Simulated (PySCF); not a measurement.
F3OTa, charge -1, doublet, at a GFN2-xTB geometry (such geometries of metal compounds can be far from the true shape) (the multiplicity is a formal guess) (core potentials on Ta); HF/def2-SVP (PySCF).

A correct input:

Here is a job for PySCF.
```python
from pyscf import gto, scf

mol = gto.Mole()
mol.atom = '''
Ta
O  1 1.725192
F  1 1.937285 2 103.400731
F  1 2.063586 2 146.665419 3 -100.472645
F  1 1.937285 2 103.400731 3 159.054710
'''
mol.basis = 'def2-svp'
mol.ecp = {'Ta': 'def2-svp'}
mol.charge = -1
mol.spin = 1
mol.verbose = 4
mol.build()

mf = scf.UHF(mol)
mf.kernel()
```

It converges to -429.54194 Eh.

Edit:
```diff
 F  1 2.063586 2 146.665419 3 -100.472645
-F  1 1.937285 2 103.400731 3 159.054710
+F  1 103.400731 2 1.937285 3 159.054710
 '''
```

Question: What does the program do after this edit?

Answer: Distance and angle are swapped in row 5. The run ends without an error, but with the wrong result: -429.28476 Eh against -429.54194 Eh for the correct input (161.4 kcal/mol). Signs: nuclear repulsion 135.32 Eh in place of 206.22 Eh; <S^2> 0.77 in place of 0.76.

Edit:
```diff
 mol.spin = 1
+mol.max_memory = 4
 mol.build()
```

Question: Predict the outcome of the edited job.

Answer: max_memory was typed in GB, but PySCF reads MB. The program accepts it and gives the same energy as the correct input, -429.54194 Eh, so here the slip does no harm.

Edit:
```diff
 F  1 2.063586 2 146.665419 3 -100.472645
-F  1 1.937285 2 103.400731 3 159.054710
+F  1 1.937285 2 1.804683 3 159.054710
 '''
```

Question: What happens when this is run?

Answer: The angle in row 5 of the Z-matrix is in radians. The run ends without an error, but with the wrong result: -370.00329 Eh against -429.54194 Eh for the correct input (59.54 Eh). Signs: nuclear repulsion 363.96 Eh in place of 206.22 Eh; <S^2> 0.77 in place of 0.76.

Edit:
```diff
 '''
-mol.basis = 'def2-svp'
-mol.ecp = {'Ta': 'def2-svp'}
+mol.basis = '6-311g**'
 mol.charge = -1
```

Question: Predict the outcome of the edited job.

Answer: 6-311G** has no functions for one of the elements. The program stops before any SCF cycle: `pyscf.lib.exceptions.BasisNotFoundError: Basis set not found for Ta in 6-311g**`.

Edit:
```diff
 mf = scf.UHF(mol)
+mf.max_cycle = 2
 mf.kernel()
```

Question: What happens when this is run?

Answer: max_cycle is too small for the SCF. The run doesn't converge: `SCF not converged.`.
